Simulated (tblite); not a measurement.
A geometry optimisation, step by step.

Compound: C6H11ClSi.
Numbering: `[CH2:1]=[C:2]1[CH2:3][CH2:4][CH2:5][CH2:6][Si@@H:7]1[Cl:8]` (hydrogens: H9, H10 on C1; H11, H12 on C3; H13, H14 on C4; H15, H16 on C5; H17, H18 on C6; H19 on Si7)

Computed with GFN2-xTB (tblite), gas phase: L-BFGS steps from a force-field or distance-geometry start until the largest atomic force falls under 0.01 eV/Å. 10 of its 63 geometries are shown.

Step 0: E = -673.1621 eV, largest atomic force 1.743 eV/Å
```
atom  x, y, z in Å  |  force x, y, z in eV/Å
C1     -2.010    1.541   -0.289   -1.448   0.812  -0.532
C2     -1.041    0.750    0.079    1.241  -0.370   0.550
C3      0.285    1.256    0.619   -0.672   0.675  -0.476
C4      1.442    0.612   -0.096    1.369  -0.247   0.682
C5      1.477   -0.849    0.331   -0.094  -0.580  -0.518
C6      0.535   -1.613   -0.614   -0.144   0.428   0.149
Si7    -1.172   -1.108    0.004   -0.555  -0.591  -0.068
Cl8    -2.696   -1.772   -1.206    0.359   0.177   0.360
H9     -2.941    1.077   -0.661    0.544   0.755   0.208
H10    -1.920    2.630   -0.228   -0.272  -0.468  -0.150
H11     0.349    2.339    0.467   -0.178   0.006   0.278
H12     0.333    1.005    1.677    0.035   0.291   0.089
H13     1.337    0.703   -1.179    0.130   0.127   0.127
H14     2.423    1.057    0.217   -0.824   0.066  -0.298
H15     1.042   -0.903    1.335    0.695  -0.233  -0.005
H16     2.494   -1.273    0.319   -0.359   0.159  -0.002
H17     0.672   -2.688   -0.565    0.255   0.051  -0.367
H18     0.665   -1.168   -1.613    0.179  -0.917   0.082
H19    -1.284   -1.587    1.393   -0.260  -0.141  -0.109
```

Step 7: E = -673.4874 eV, largest atomic force 0.484 eV/Å
```
atom  x, y, z in Å  |  force x, y, z in eV/Å
C1     -2.024    1.560   -0.292   -0.028   0.026  -0.019
C2     -1.037    0.755    0.089   -0.339   0.341  -0.052
C3      0.267    1.295    0.608   -0.037   0.029   0.052
C4      1.462    0.616   -0.056    0.161  -0.106   0.004
C5      1.487   -0.871    0.308    0.147  -0.087  -0.062
C6      0.517   -1.631   -0.608    0.216  -0.013   0.053
Si7    -1.192   -1.119    0.027   -0.001  -0.192  -0.127
Cl8    -2.690   -1.761   -1.175    0.029   0.057   0.075
H9     -2.961    1.176   -0.665    0.038  -0.064   0.024
H10    -1.965    2.638   -0.259    0.142   0.002   0.022
H11     0.311    2.380    0.491   -0.022  -0.007  -0.160
H12     0.326    1.093    1.678   -0.048  -0.008   0.147
H13     1.390    0.718   -1.140   -0.025   0.034  -0.019
H14     2.389    1.115    0.239   -0.070  -0.063   0.175
H15     1.182   -0.982    1.356    0.031  -0.037  -0.129
H16     2.493   -1.294    0.258    0.057   0.128  -0.293
H17     0.713   -2.700   -0.610   -0.078  -0.118   0.322
H18     0.693   -1.334   -1.644   -0.061   0.129   0.047
H19    -1.370   -1.645    1.388   -0.110  -0.051  -0.061
```

Step 14: E = -673.5916 eV, largest atomic force 0.215 eV/Å
```
atom  x, y, z in Å  |  force x, y, z in eV/Å
C1     -2.044    1.593   -0.299    0.010  -0.056   0.000
C2     -1.079    0.770    0.101    0.043   0.075  -0.080
C3      0.235    1.298    0.612    0.005  -0.002   0.011
C4      1.452    0.611   -0.018    0.064   0.074  -0.040
C5      1.546   -0.889    0.261   -0.022   0.102   0.089
C6      0.530   -1.661   -0.579    0.063   0.083   0.031
Si7    -1.186   -1.114    0.025   -0.050  -0.014   0.013
Cl8    -2.699   -1.737   -1.151   -0.098  -0.018  -0.191
H9     -2.986    1.221   -0.670    0.043   0.007   0.017
H10    -1.940    2.671   -0.276    0.032  -0.114   0.023
H11     0.291    2.377    0.429    0.028  -0.087  -0.023
H12     0.282    1.157    1.696   -0.047  -0.075   0.031
H13     1.424    0.754   -1.097   -0.011   0.082  -0.107
H14     2.348    1.115    0.352    0.023  -0.047   0.047
H15     1.329   -1.066    1.314    0.143  -0.042   0.144
H16     2.565   -1.244    0.064   -0.127   0.079  -0.061
H17     0.705   -2.733   -0.477   -0.091   0.015   0.024
H18     0.693   -1.409   -1.628   -0.061  -0.079  -0.052
H19    -1.476   -1.704    1.333    0.054   0.014   0.124
```

Step 21: E = -673.6197 eV, largest atomic force 0.143 eV/Å
```
atom  x, y, z in Å  |  force x, y, z in eV/Å
C1     -2.042    1.589   -0.305   -0.006  -0.016  -0.002
C2     -1.081    0.760    0.086    0.052   0.027   0.017
C3      0.228    1.292    0.611   -0.032  -0.015  -0.004
C4      1.458    0.622   -0.007   -0.025   0.044   0.001
C5      1.556   -0.879    0.252    0.022   0.043  -0.027
C6      0.517   -1.658   -0.553    0.012  -0.012   0.028
Si7    -1.212   -1.125    0.022    0.032   0.116   0.078
Cl8    -2.708   -1.723   -1.200    0.017  -0.004  -0.055
H9     -2.989    1.227   -0.670    0.029   0.025  -0.004
H10    -1.919    2.663   -0.271   -0.028  -0.058  -0.014
H11     0.290    2.368    0.413   -0.043  -0.067   0.086
H12     0.252    1.147    1.697   -0.001  -0.013  -0.042
H13     1.441    0.793   -1.086    0.038   0.000   0.003
H14     2.349    1.111    0.396   -0.027  -0.005  -0.024
H15     1.430   -1.084    1.319   -0.010   0.033  -0.039
H16     2.562   -1.205   -0.024    0.006  -0.069  -0.033
H17     0.673   -2.727   -0.415    0.011  -0.057   0.014
H18     0.672   -1.456   -1.616   -0.036  -0.007   0.021
H19    -1.488   -1.704    1.344   -0.010   0.036  -0.005
```

Step 28: E = -673.6288 eV, largest atomic force 0.076 eV/Å
```
atom  x, y, z in Å  |  force x, y, z in eV/Å
C1     -2.042    1.585   -0.310   -0.006   0.025  -0.019
C2     -1.079    0.761    0.082    0.000  -0.026   0.019
C3      0.226    1.284    0.615   -0.031   0.006   0.000
C4      1.461    0.629   -0.014   -0.036   0.026   0.028
C5      1.568   -0.875    0.235   -0.017   0.016  -0.008
C6      0.509   -1.666   -0.531   -0.020  -0.002  -0.028
Si7    -1.216   -1.117    0.034   -0.001  -0.008   0.034
Cl8    -2.675   -1.709   -1.235    0.004  -0.016  -0.011
H9     -2.987    1.225   -0.680    0.004  -0.015  -0.009
H10    -1.923    2.658   -0.278   -0.008   0.041  -0.011
H11     0.271    2.364    0.451    0.049   0.000   0.017
H12     0.244    1.117    1.698    0.044  -0.054  -0.031
H13     1.461    0.816   -1.091   -0.036  -0.006   0.037
H14     2.344    1.118    0.406    0.020  -0.005  -0.030
H15     1.469   -1.070    1.305    0.018  -0.010  -0.005
H16     2.560   -1.215   -0.075    0.026   0.029   0.019
H17     0.664   -2.735   -0.377    0.020   0.005   0.018
H18     0.640   -1.483   -1.599    0.013  -0.019  -0.030
H19    -1.504   -1.680    1.358   -0.043   0.012   0.010
```

Step 34: E = -673.6335 eV, largest atomic force 0.046 eV/Å
```
atom  x, y, z in Å  |  force x, y, z in eV/Å
C1     -2.042    1.591   -0.318    0.009  -0.007  -0.002
C2     -1.083    0.767    0.085    0.025  -0.025   0.001
C3      0.224    1.278    0.624    0.023  -0.002   0.023
C4      1.456    0.634   -0.018    0.005  -0.008  -0.012
C5      1.572   -0.869    0.223    0.002  -0.016   0.005
C6      0.507   -1.668   -0.525   -0.018  -0.006   0.018
Si7    -1.217   -1.113    0.047   -0.007  -0.014  -0.030
Cl8    -2.649   -1.709   -1.254   -0.008  -0.016   0.013
H9     -2.982    1.221   -0.692   -0.014   0.003  -0.015
H10    -1.931    2.664   -0.290    0.019   0.011  -0.006
H11     0.278    2.360    0.484    0.001   0.018   0.033
H12     0.256    1.073    1.697   -0.018   0.013   0.040
H13     1.450    0.828   -1.093   -0.032  -0.008  -0.021
H14     2.342    1.119    0.399    0.008   0.028  -0.024
H15     1.490   -1.068    1.294   -0.003   0.005   0.006
H16     2.564   -1.202   -0.094    0.013   0.019  -0.020
H17     0.669   -2.733   -0.349   -0.014   0.005  -0.013
H18     0.625   -1.506   -1.600    0.013  -0.010   0.038
H19    -1.538   -1.660    1.372   -0.004   0.008  -0.034
```

Step 41: E = -673.6376 eV, largest atomic force 0.056 eV/Å
```
atom  x, y, z in Å  |  force x, y, z in eV/Å
C1     -2.031    1.593   -0.327    0.010   0.005  -0.003
C2     -1.078    0.768    0.090   -0.021   0.051   0.012
C3      0.225    1.272    0.647    0.024  -0.009  -0.004
C4      1.448    0.641   -0.025    0.012  -0.042  -0.008
C5      1.577   -0.862    0.217    0.011  -0.020   0.004
C6      0.505   -1.673   -0.511    0.029   0.004  -0.007
Si7    -1.221   -1.111    0.042    0.000   0.028  -0.009
Cl8    -2.638   -1.726   -1.266   -0.009   0.005  -0.004
H9     -2.968    1.223   -0.710    0.016   0.005  -0.022
H10    -1.923    2.667   -0.305    0.029  -0.009   0.019
H11     0.286    2.359    0.542   -0.050  -0.003  -0.011
H12     0.259    1.041    1.716   -0.008  -0.012  -0.003
H13     1.409    0.829   -1.101   -0.031   0.003   0.013
H14     2.345    1.134    0.363   -0.029   0.002  -0.012
H15     1.513   -1.062    1.290    0.024   0.017  -0.010
H16     2.568   -1.183   -0.119   -0.033  -0.012   0.010
H17     0.663   -2.737   -0.326    0.010   0.015   0.023
H18     0.622   -1.528   -1.587    0.010   0.005  -0.016
H19    -1.573   -1.639    1.363    0.005  -0.036   0.029
```

Step 48: E = -673.6403 eV, largest atomic force 0.048 eV/Å
```
atom  x, y, z in Å  |  force x, y, z in eV/Å
C1     -2.019    1.601   -0.336    0.010  -0.006   0.002
C2     -1.079    0.770    0.097   -0.033   0.008  -0.006
C3      0.222    1.265    0.664   -0.022  -0.009  -0.008
C4      1.438    0.643   -0.031   -0.008   0.012   0.000
C5      1.583   -0.858    0.211    0.008   0.023   0.005
C6      0.505   -1.673   -0.501    0.035  -0.009   0.011
Si7    -1.225   -1.107    0.043    0.006  -0.017  -0.011
Cl8    -2.632   -1.728   -1.274    0.001   0.018   0.000
H9     -2.949    1.234   -0.738    0.021   0.043  -0.005
H10    -1.900    2.675   -0.305   -0.005  -0.026  -0.004
H11     0.271    2.354    0.574    0.019  -0.020   0.013
H12     0.258    1.013    1.729    0.011   0.007  -0.009
H13     1.366    0.829   -1.105    0.010   0.000   0.002
H14     2.337    1.146    0.335   -0.009   0.002  -0.012
H15     1.544   -1.054    1.286   -0.022  -0.004   0.005
H16     2.568   -1.179   -0.141   -0.009   0.020  -0.005
H17     0.663   -2.733   -0.297   -0.006  -0.030   0.010
H18     0.627   -1.546   -1.579   -0.021   0.006  -0.005
H19    -1.588   -1.643    1.359    0.015  -0.019   0.018
```

Step 55: E = -673.6418 eV, largest atomic force 0.017 eV/Å
```
atom  x, y, z in Å  |  force x, y, z in eV/Å
C1     -2.012    1.606   -0.342    0.000   0.001  -0.002
C2     -1.084    0.767    0.102   -0.003   0.008  -0.007
C3      0.217    1.258    0.673   -0.011   0.006   0.004
C4      1.429    0.645   -0.036   -0.007   0.012  -0.001
C5      1.585   -0.854    0.210   -0.001   0.011  -0.006
C6      0.507   -1.678   -0.493   -0.002  -0.001   0.001
Si7    -1.224   -1.112    0.047   -0.005   0.009  -0.001
Cl8    -2.629   -1.720   -1.279    0.000   0.005   0.006
H9     -2.939    1.256   -0.763    0.005  -0.008   0.010
H10    -1.884    2.678   -0.304    0.014  -0.007  -0.006
H11     0.267    2.347    0.596    0.001   0.003   0.003
H12     0.263    0.995    1.734   -0.005  -0.006   0.005
H13     1.342    0.829   -1.110    0.001  -0.006  -0.007
H14     2.328    1.157    0.315   -0.001  -0.008   0.006
H15     1.551   -1.047    1.285    0.000   0.000  -0.003
H16     2.569   -1.168   -0.150    0.006   0.000   0.008
H17     0.666   -2.736   -0.280    0.005  -0.007  -0.003
H18     0.624   -1.557   -1.573   -0.005  -0.009  -0.005
H19    -1.584   -1.655    1.362    0.007  -0.005  -0.003
```

Step 62: E = -673.6419 eV, largest atomic force 0.008 eV/Å
```
atom  x, y, z in Å  |  force x, y, z in eV/Å
C1     -2.010    1.607   -0.344   -0.001  -0.001  -0.001
C2     -1.085    0.767    0.103    0.006  -0.003  -0.001
C3      0.216    1.258    0.675    0.001  -0.002   0.004
C4      1.426    0.647   -0.037    0.001   0.002   0.002
C5      1.585   -0.852    0.209   -0.006  -0.001  -0.003
C6      0.508   -1.679   -0.493   -0.007  -0.002  -0.004
Si7    -1.224   -1.112    0.047    0.000   0.000   0.005
Cl8    -2.630   -1.716   -1.278   -0.003   0.002   0.001
H9     -2.938    1.257   -0.763   -0.004   0.001   0.000
H10    -1.878    2.678   -0.308   -0.002   0.001  -0.008
H11     0.266    2.347    0.601   -0.001  -0.003  -0.001
H12     0.261    0.992    1.735    0.002  -0.002   0.004
H13     1.338    0.828   -1.111    0.001   0.005   0.001
H14     2.326    1.158    0.314    0.003   0.003  -0.001
H15     1.551   -1.045    1.283   -0.001   0.000   0.003
H16     2.570   -1.165   -0.149    0.001  -0.003  -0.002
H17     0.668   -2.737   -0.279    0.001  -0.001   0.005
H18     0.622   -1.562   -1.573    0.006   0.003  -0.004
H19    -1.580   -1.659    1.361    0.003   0.000  -0.001
```

Question: Summarise the path.

Answer: The energy falls by 11.07 kcal/mol from step 0 to step 62; nine tenths of that is first reached at step 15. It falls at every step. The largest force goes from 1.743 to 0.008 eV/Å. Among the bonds Si7–Cl8 changes most, from 2.057 to 2.025 Å; the atoms move by 0.238 Å rms after alignment.

What follows is the cost of the whole relaxation. Hardware: Arm Neoverse N1, one thread, on a shared host. Cost: 0.93 s.
